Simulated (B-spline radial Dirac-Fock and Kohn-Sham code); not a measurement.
**Magnetic form factor of the 5d shell of Lr³²⁺**

System: the Lr³²⁺ ion, configuration [Xe] 4f14 5d3.

Input file task.json (cfg lists n, l and occupation; rrms is the nuclear radius in fm):

```json
{"items": [{
  "Z": 103,
  "q": 32,
  "cfg": [[1, 0, 2], [2, 0, 2], [2, 1, 6], [3, 0, 2], [3, 1, 6], [3, 2, 10], [4, 0, 2], [4, 1, 6], [4, 2, 10], [4, 3, 14], [5, 0, 2], [5, 1, 6], [5, 2, 3]],
  "A": 266,
  "rrms": 5.9465,
  "do": ["scatter"],
  "s": [0.0, 0.05, 0.1, 0.15, 0.2, 0.25, 0.3, 0.35, 0.4, 0.45, 0.5, 0.6, 0.7, 0.8, 0.9, 1.0, 1.1, 1.2, 1.4, 1.6, 1.8, 2.0, 2.5, 3.0, 3.5, 4.0, 5.0, 6.0],
  "pz": [0, 0.1, 0.2, 0.3, 0.4, 0.5, 0.6, 0.8, 1.0, 1.2, 1.4, 1.6, 1.8, 2.0, 2.5, 3.0, 4.0, 5.0, 7.0, 10.0, 15.0, 20.0, 30.0, 40.0, 60.0, 100.0],
  "hv_scatter": [5000, 10000, 17479.3, 50000, 100000, 200000, 500000, 1000000]
}]}
```

Command: `python xray_run.py task.json out`

These are calculated numbers from a radial B-spline solver; the model is configuration-average Dirac-Fock orbitals. ⟨j_K⟩ is the integral of the 5d radial density with the spherical Bessel function j_K(4πsr), s = sin θ/λ.

| s (Å⁻¹) | ⟨j0⟩ | ⟨j2⟩ | ⟨j4⟩ |
| --- | --- | --- | --- |
| 0 | 1.0000 | 0.0000 | 0.0000 |
| 0.05 | 0.9923 | 0.0031 | 0.0000 |
| 0.1 | 0.9697 | 0.0121 | 0.0000 |
| 0.15 | 0.9329 | 0.0265 | 0.0002 |
| 0.2 | 0.8832 | 0.0457 | 0.0008 |
| 0.25 | 0.8227 | 0.0685 | 0.0018 |
| 0.3 | 0.7532 | 0.0938 | 0.0035 |
| 0.35 | 0.6774 | 0.1203 | 0.0062 |
| 0.4 | 0.5976 | 0.1467 | 0.0101 |
| 0.45 | 0.5163 | 0.1718 | 0.0152 |
| 0.5 | 0.4359 | 0.1943 | 0.0216 |
| 0.6 | 0.2859 | 0.2283 | 0.0383 |
| 0.7 | 0.1607 | 0.2437 | 0.0590 |
| 0.8 | 0.0674 | 0.2395 | 0.0814 |
| 0.9 | 0.0075 | 0.2181 | 0.1028 |
| 1 | -0.0226 | 0.1842 | 0.1204 |
| 1.1 | -0.0292 | 0.1438 | 0.1319 |
| 1.2 | -0.0200 | 0.1024 | 0.1361 |
| 1.4 | 0.0178 | 0.0338 | 0.1235 |
| 1.6 | 0.0494 | -0.0030 | 0.0912 |

Radial moments of the shell: ⟨r²⟩ = 0.4167, ⟨r⁴⟩ = 0.2402, ⟨r⁶⟩ = 0.1747 in powers of bohr.
